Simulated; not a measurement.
Cu(AsH3)(SeMe) (CH6AsCuSe). The state is a singlet with charge 0. Geometry PBE-D4/def2-SVP, basis def2-TZVP.

```xyz
10

Cu    0.344   -0.482    0.623
As    0.204    0.962    2.388
H     0.839    2.353    2.333
H     0.792    0.564    3.741
H    -1.149    1.429    2.928
Se    0.504   -1.968   -1.066
C    -0.276   -0.857   -2.519
H    -1.325   -0.585   -2.299
H    -0.254   -1.474   -3.438
H     0.320    0.058   -2.691
```

```
run  HOMO (eV)  LUMO (eV)
  A      -4.25      -1.72
  B      -4.42      -1.56
  C      -5.18      -0.95
  D      -6.00      -0.11
```

Problem. The runs used BHLYP, PBE, PBE0, r2SCAN. Estimate which is which.

Solution. A PBE (0 % exact exchange); B r2SCAN (0 % exact exchange); C PBE0 (25 % exact exchange); D BHLYP (50 % exact exchange). Exact exchange lowers occupied and raises empty levels; among semilocal functionals meta-GGAs tend to open the gap a little, and such runs are hard to tell apart. The gap grows from 2.53 eV (PBE) to 5.89 eV (BHLYP).

Run times: 4 timed runs behind this (inputs of 10 atoms) needed 2.6 to 6 s of wall time each, on 4 threads of Arm Neoverse V2. For example: PBE-D4/def2-TZVP single point, 2.6 s. The hosts were shared, and the program was a development build.
